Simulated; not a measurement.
Reactions of CH$_{4}$ClFSSi (`C[Si](F)(S)Cl`).

Gas-phase electronic energies from the program, PBE0-D4/def2-TZVP geometries. CBS: MP2 limit from def2 TZ/QZ plus the TZ coupled-cluster correction, frozen cores. This one scheme is used for every species. DFT in def2-TZVPP. def2 core potentials past Kr. For Br, Ge, I, Se, Sn outer-core shells are correlated without core-valence functions, which leaves a few kJ/mol of doubt a bond. Scalar relativity is left out up to krypton. Each species was taken in one conformer, which may not be the lowest.

```json
{"reaction": "`C[Si](F)(S)Cl` + `O[Si]([SiH3])(S)Cl` → `C[Si](F)(S)S` + `O[Si]([SiH3])(Cl)Cl`", "PBE-D4 (kcal/mol)": "-0.2", "MP2/CBS(def2) (kcal/mol)": "-0.1", "r2SCAN-D4 (kcal/mol)": "-0.1"}
{"reaction": "`C[Si](F)(S)Cl` + `C[O][Sn]([SH])([Cl])[Cl]` → `CO[Si](F)(S)Cl` + `[CH3][Sn]([SH])([Cl])[Cl]`", "PBE-D4 (kcal/mol)": "-17.0", "MP2/CBS(def2) (kcal/mol)": "-19.8", "r2SCAN-D4 (kcal/mol)": "-18.6"}
{"reaction": "`C[Si](F)(S)Cl` + `FCCI` → `F[Si](F)(S)Cl` + `CCCI`", "PBE-D4 (kcal/mol)": "-37.4", "MP2/CBS(def2) (kcal/mol)": "-43.7", "r2SCAN-D4 (kcal/mol)": "-40.0"}
{"reaction": "`C[Si](F)(S)Cl` + `BOC(C)=O` → `BO[Si](C)(F)S` + `CC(=O)Cl`", "PBE-D4 (kcal/mol)": "1.6", "MP2/CBS(def2) (kcal/mol)": "1.5", "r2SCAN-D4 (kcal/mol)": "1.3"}
{"reaction": "`C[Si](F)(S)Cl` + `NB(N)Br` → `C[Si](N)(F)Cl` + `NB(S)Br`", "PBE-D4 (kcal/mol)": "6.1", "MP2/CBS(def2) (kcal/mol)": "5.1", "r2SCAN-D4 (kcal/mol)": "5.6"}
{"reaction": "`C[Si](F)(S)Cl` + `C[SiH]1C[Se]1` → `C[Si](C)(S)Cl` + `F[SiH]1C[Se]1`", "PBE-D4 (kcal/mol)": "2.8", "MP2/CBS(def2) (kcal/mol)": "2.8", "r2SCAN-D4 (kcal/mol)": "3.0"}
{"reaction": "`C[Si](F)(S)Cl` + `O=C[SiH](O)S` → `C[Si](S)(Cl)C=O` + `O[SiH](F)S`", "PBE-D4 (kcal/mol)": "-0.8", "MP2/CBS(def2) (kcal/mol)": "-1.5", "r2SCAN-D4 (kcal/mol)": "-0.7"}
{"reaction": "`C[Si](F)(S)Cl` + H₂ → `C[SiH](F)Cl` + H₂S", "PBE-D4 (kcal/mol)": "12.1", "MP2/CBS(def2) (kcal/mol)": "12.8", "r2SCAN-D4 (kcal/mol)": "12.0"}
{"reaction": "`C[Si](F)(S)Cl` + `O=C=[N][GeH3]` → `C[Si](F)(Cl)N=C=O` + `[SH][GeH3]`", "PBE-D4 (kcal/mol)": "-10.3", "MP2/CBS(def2) (kcal/mol)": "-10.1", "r2SCAN-D4 (kcal/mol)": "-11.3"}
{"reaction": "`C[Si](F)(S)Cl` + `ClB(Cl)Br` → `C[Si](F)(Cl)Br` + `SB(Cl)Cl`", "PBE-D4 (kcal/mol)": "-9.1", "MP2/CBS(def2) (kcal/mol)": "-9.4", "r2SCAN-D4 (kcal/mol)": "-9.7"}
```

Give the CCSD(T)/CBS values in the same order. (Best estimate.)

The calculation gave: -0.1, -19.2, -41.8, 1.8, 5.2, 2.9, -1.1, 10.5, -10.5, -9.4 kcal/mol.

Largest T1 diagnostic: 0.015, for `BOC(C)=O`.

Wall times of runs on species here (2 to 12 atoms): PBE-D4/def2-TZVPP single point (31 runs), 0.1 to 8 s each on 2 to 4 threads, plus one NVIDIA H100 GPU for 4 of the runs; r2SCAN-D4/def2-TZVPP single point (31 runs), 0.2 to 8.1 s each on 2 to 4 threads, plus one NVIDIA H100 GPU for 4 of the runs; PBE0-D4/def2-TZVP relaxation (31 runs), 0.15 s to 1.7 min each on 2 to 4 threads, plus one NVIDIA H100 GPU for 4 of the runs; PBE0-D4/def2-TZVP vibrational analysis (22 runs), 0.15 s to 3.5 min each on 2 to 4 threads, plus one NVIDIA H100 GPU for one of the runs. They ran on various AMD EPYC, Arm Neoverse and Intel Xeon processors (where recorded). Some hosts and some GPUs were shared with other jobs. The program was a development build.
